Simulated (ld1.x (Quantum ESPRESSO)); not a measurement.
# Pseudopotential generation for uranium: ultrasoft, PBE, scalar-relativistic.

ld1.x (Quantum ESPRESSO) 7.5 was run on this input:

```
&input
   title='U', zed=92., rel=1, dft='PBE', iswitch=3,
   config='[Rn] 5f3 6d1 7s1 7p0',
   nld=4, rlderiv=3.00, eminld=-10.0, emaxld=5.0, deld=0.04
 /
 &inputp
   pseudotype=3, tm=.true., lloc=-1, rcloc=2.15,
   nlcc=.false.,
   file_pseudopw='U.UPF', file_wfcaegen='ae.wfc', file_wfcncgen='nc.wfc', file_beta='beta', file_chi='chi', file_wfcusgen='us.wfc'
 /
8
6S  1  0   2.00   0.00  1.85  2.00  0.0
7S  2  0   1.00   0.00  1.85  2.00  0.0
6P  2  1   6.00   0.00  2.40  2.75  0.0
7P  3  1   0.00   0.00  2.40  2.75  0.0
5D  3  2  10.00   0.00  1.25  1.45  0.0
6D  4  2   1.00   0.00  1.25  1.45  0.0
5F  4  3   3.00   0.00  1.25  1.35  0.0
5F  4  3   0.00   1.35  1.25  1.35  0.0
 &test
   configts(1)='5d10 5f3 6s2 6p6 6d1 7s1 7p0'
 /
```

Command:

```bash
ld1.x < U.in > U.out
```

Output (shortened: banner, matrices, multipoles, cross overlaps and the repeated all-electron block are left out):

```
Program LD1 v.7.5
     --------------------------- All-electron run ----------------------------

     U
     scalar relativistic calculation

     atomic number is 92.00
     dft =PBE   lsd =0 sic =0 latt =0  beta=0.20 tr2=1.0E-14
     Exchange-correlation= PBE
                           (   1   4   3   4   0   0   0)
     mesh =1291 r(mesh) =  99.80432 a.u. xmin = -7.00 dx = 0.01250
     1 Ry =  13.60569312 eV, c = 137.03599908

     n l     nl                  e(Ry)          e(Ha)          e(eV)
     1 0     1S 1( 2.00)     -8534.4394     -4267.2197   -116116.9633
     2 0     2S 1( 2.00)     -1596.0692      -798.0346    -21715.6271
     2 1     2P 1( 6.00)     -1325.0803      -662.5402    -18028.6365
     3 0     3S 1( 2.00)      -403.3102      -201.6551     -5487.3150
     3 1     3P 1( 6.00)      -328.1275      -164.0637     -4464.4015
     4 0     4S 1( 2.00)      -103.1128       -51.5564     -1402.9215
     4 1     4P 1( 6.00)       -78.5686       -39.2843     -1068.9800
     3 2     3D 1(10.00)      -263.1530      -131.5765     -3580.3785
     5 0     5S 1( 2.00)       -23.2505       -11.6252      -316.3387
     5 1     5P 1( 6.00)       -15.6748        -7.8374      -213.2666
     4 2     4D 1(10.00)       -53.9440       -26.9720      -733.9460
     6 0     6S 1( 2.00)        -3.9642        -1.9821       -53.9351
     5 2     5D 1(10.00)        -7.7195        -3.8598      -105.0296
     4 3     4F 1(14.00)       -27.8435       -13.9217      -378.8300
     6 1     6P 1( 6.00)        -2.1543        -1.0772       -29.3110
     5 3     5F 1( 3.00)        -0.6892        -0.3446        -9.3772
     6 2     6D 1( 1.00)        -0.5787        -0.2893        -7.8733
     7 0     7S 1( 1.00)        -0.6828        -0.3414        -9.2898
     7 1     7P 1( 0.00)        -0.3923        -0.1962        -5.3376

     final scf error:  5.2E-15 reached in  37 iterations

     Etot =  -55957.637737 Ry,  -27978.818868 Ha, -761342.446931 eV

     Ekin =   65902.539489 Ry,   32951.269745 Ha,  896649.728315 eV
     Encl = -141698.921279 Ry,  -70849.460639 Ha,-1927912.038779 eV
     Eh   =   20782.144566 Ry,   10391.072283 Ha,  282755.481404 eV
     Exc  =    -943.400513 Ry,    -471.700256 Ha,  -12835.617871 eV

     normalization and overlap integrals

     s(1S/1S) =  1.000000  <r> =   0.0136  <r2> =    0.0003  r(max) =   0.0082
     s(2S/2S) =  1.000000  <r> =   0.0573  <r2> =    0.0039  r(max) =   0.0481
     s(2P/2P) =  1.000000  <r> =   0.0534  <r2> =    0.0035  r(max) =   0.0414
     s(3S/3S) =  1.000000  <r> =   0.1478  <r2> =    0.0250  r(max) =   0.1358
     s(3P/3P) =  1.000000  <r> =   0.1521  <r2> =    0.0269  r(max) =   0.1392
     s(4S/4S) =  1.000000  <r> =   0.3201  <r2> =    0.1156  r(max) =   0.3060
     s(4P/4P) =  1.000000  <r> =   0.3449  <r2> =    0.1350  r(max) =   0.3257
     s(3D/3D) =  1.000000  <r> =   0.1383  <r2> =    0.0224  r(max) =   0.1140
     s(5S/5S) =  1.000000  <r> =   0.6669  <r2> =    0.4969  r(max) =   0.6317
     s(5P/5P) =  1.000000  <r> =   0.7513  <r2> =    0.6332  r(max) =   0.7070
     s(4D/4D) =  1.000000  <r> =   0.3580  <r2> =    0.1474  r(max) =   0.3298
     s(6S/6S) =  1.000000  <r> =   1.4711  <r2> =    2.4167  r(max) =   1.3542
     s(5D/5D) =  1.000000  <r> =   0.8832  <r2> =    0.8858  r(max) =   0.8011
     s(4F/4F) =  1.000000  <r> =   0.3546  <r2> =    0.1472  r(max) =   0.2839
     s(6P/6P) =  1.000000  <r> =   1.8156  <r2> =    3.7072  r(max) =   1.6132
     s(5F/5F) =  1.000000  <r> =   1.4760  <r2> =    2.7237  r(max) =   1.0547
     s(6D/6D) =  1.000000  <r> =   2.9586  <r2> =   10.1933  r(max) =   2.3472
     s(7S/7S) =  1.000000  <r> =   3.7627  <r2> =   15.8475  r(max) =   3.3308
     s(7P/7P) =  1.000000  <r> =   5.0504  <r2> =   28.5600  r(max) =   4.4403

     ------------------------ End of All-electron run ------------------------

     --------------------- Generating US pseudopotential ---------------------

      Generating local potential from pseudized AE potential:
      Matching radius rcloc =   2.1500

      Local pseudo, rcloc= 2.124 Estimated cut-off energy=     5.43 Ry

      Wfc   6S  rcut= 1.828  Using Troullier-Martins method
      Wfc-us  6S rcutus= 2.020  Estimated cut-off energy=    13.09 Ry

      Wfc   7S  rcut= 1.828  Using Troullier-Martins method
      Wfc-us  7S rcutus= 2.020  Estimated cut-off energy=    24.64 Ry

      Wfc   6P  rcut= 2.407  Using Troullier-Martins method
      Wfc-us  6P rcutus= 2.727  Estimated cut-off energy=    11.49 Ry

      Wfc   7P  rcut= 2.407  Using Troullier-Martins method
      Wfc-us  7P rcutus= 2.727  Estimated cut-off energy=    21.03 Ry

      Wfc   5D  rcut= 1.256  Using Troullier-Martins method
      Wfc-us  5D rcutus= 1.460  Estimated cut-off energy=    58.16 Ry

      Wfc   6D  rcut= 1.256  Using Troullier-Martins method
      Wfc-us  6D rcutus= 1.460  Estimated cut-off energy=   101.94 Ry

      Wfc   5F  rcut= 1.256  Using Troullier-Martins method
      Wfc-us  5F rcutus= 1.354  Estimated cut-off energy=    84.59 Ry

      Wfc   5F  rcut= 1.256  Using Troullier-Martins method
      Wfc-us  5F rcutus= 1.354  Estimated cut-off energy=    92.84 Ry

     ------------------- End of pseudopotential generation -------------------

     Computing logarithmic derivative in   2.99511

       Warning: n=3, l=2 expected 0 nodes, found 1
       Setting wfc to zero for this iteration
       (This warning will only be printed once per wavefunction)

     Computing logarithmic derivative in   2.99511
     Computing the partial wave expansion
     R is outside the sphere for l=    0 j= 0.00
     R is outside the sphere for l=    0 j= 0.00
     R is outside the sphere for l=    1 j= 0.00
     R is outside the sphere for l=    1 j= 0.00
     R is outside the sphere for l=    2 j= 0.00
     R is outside the sphere for l=    2 j= 0.00
     R is outside the sphere for l=    3 j= 0.00
     R is outside the sphere for l=    3 j= 0.00

     ---------------------- Testing the pseudopotential ----------------------

     U
     scalar relativistic calculation

     atomic number is 92.00   valence charge is 24.00
     dft =PBE   lsd =0 sic =0 latt =0  beta=0.20 tr2=1.0E-14
     mesh =1291 r(mesh) =  99.80432 xmin = -7.00 dx = 0.01250

     n l     nl             e AE (Ry)        e PS (Ry)    De AE-PS (Ry)
     3 2     5D   1(10.00)       -7.71953       -7.83591        0.11638  !
     4 3     5F   1( 3.00)       -0.68921       -0.79343        0.10422  !
     1 0     6S   1( 2.00)       -3.96415       -4.07093        0.10678  !
     2 1     6P   1( 6.00)       -2.15432       -2.25250        0.09818  !
     4 2     6D   1( 1.00)       -0.57868       -0.49445       -0.08423  !
     2 0     7S   1( 1.00)       -0.68279       -0.62917       -0.05362  !
     3 1     7P   1( 0.00)       -0.39231       -0.37885       -0.01346  !

     eps = 9.9E-15  iter = 51

     Etot =  -55957.637737 Ry,  -27978.818868 Ha, -761342.446931 eV
     Etotps =  -433.465046 Ry,    -216.732523 Ha,   -5897.592392 eV

     Ekin =     123.327842 Ry,      61.663921 Ha,    1677.960769 eV
     Encl =    -812.545334 Ry,    -406.272667 Ha,  -11055.242461 eV
     Ehrt =     339.847951 Ry,     169.923976 Ha,    4623.866933 eV
     Ecxc =     -32.594066 Ry,     -16.297033 Ha,    -443.464854 eV
     Epseu=     -51.501439 Ry,     -25.750720 Ha,    -700.712779 eV

     ---------------------- End of pseudopotential test ----------------------
```

Generation and configuration tests took about 2.3 s on one core of a shared server CPU.

Transferability test of the new file with ld1.x, input:

```
&input
   title='U', zed=92., rel=1, dft='PBE', iswitch=2,
   config='[Rn] 5f3 6d1 7s1 7p0'
 /
 &test
   file_pseudo='U.UPF', nconf=8,
   configts(1)='5d10 5f3 6s2 6p6 6d1 7s1 7p0',
   configts(2)='5d10 5f3 6s2 6p6 6d1 7s2 7p0',
   configts(3)='5d10 5f3 6s2 6p6 6d1 7s0 7p0',
   configts(4)='5d10 5f3 6s2 6p6 6d0 7s0 7p0',
   configts(5)='5d10 5f4 6s2 6p6 6d0 7s1 7p0',
   configts(6)='5d10 5f3 6s2 6p6 6d0 7s2 7p0',
   configts(7)='5d10 5f3 6s2 6p6 6d0 7s2 7p1',
   configts(8)='5d10 5f2 6s2 6p6 6d2 7s1 7p0'
 /
```

```bash
ld1.x < U.test.in > U.test.out
```

Pseudopotential blocks of its output, shortened (energy terms left out; the distinct warnings before each block abridged to one line each):

```
     Warning: n=3, l=2 expected 0 nodes, found 1
     ---------------------- Testing the pseudopotential ----------------------

     n l     nl             e AE (Ry)        e PS (Ry)    De AE-PS (Ry)
     3 2     5D   1(10.00)       -7.71953       -7.83591        0.11638  !
     4 3     5F   1( 3.00)       -0.68921       -0.79343        0.10422  !
     1 0     6S   1( 2.00)       -3.96415       -4.07093        0.10678  !
     2 1     6P   1( 6.00)       -2.15432       -2.25250        0.09818  !
     4 2     6D   1( 1.00)       -0.57868       -0.49445       -0.08423  !
     2 0     7S   1( 1.00)       -0.68279       -0.62917       -0.05362  !
     3 1     7P   1( 0.00)       -0.39231       -0.37885       -0.01346  !

     eps = 9.9E-15  iter = 51

     Etot =  -55957.637736 Ry,  -27978.818868 Ha, -761342.446930 eV
     Etotps =  -433.465046 Ry,    -216.732523 Ha,   -5897.592392 eV

     ---------------------- End of pseudopotential test ----------------------

          Warning: convergence not achieved
     ---------------------- Testing the pseudopotential ----------------------

     n l     nl             e AE (Ry)        e PS (Ry)    De AE-PS (Ry)
     3 2     5D   1(10.00)       -7.27477       -7.39375        0.11899  !
     4 3     5F   1( 3.00)       -0.24562       -0.37098        0.12536  !
     1 0     6S   1( 2.00)       -3.51754       -3.65095        0.13342  !
     2 1     6P   1( 6.00)       -1.70801       -1.83677        0.12876  !
     4 2     6D   1( 1.00)       -0.17091       -0.13382       -0.03709  !
     2 0     7S   1( 2.00)       -0.31116       -0.29152       -0.01964  !
     3 1     7P   1( 0.00)       -0.08447       -0.08911        0.00464

     eps = 1.4E-02  iter =201

     Etot =  -55958.130614 Ry,  -27979.065307 Ha, -761349.152876 eV
     Etotps =  -434.081528 Ry,    -217.040764 Ha,   -5905.980065 eV
     dEtot_ae =      -0.492878 Ry
     dEtot_ps =      -0.616483 Ry,   Delta E=       0.123605 Ry

     ---------------------- End of pseudopotential test ----------------------
```

The test run then stopped with an error in chargeps: “negative rho”.
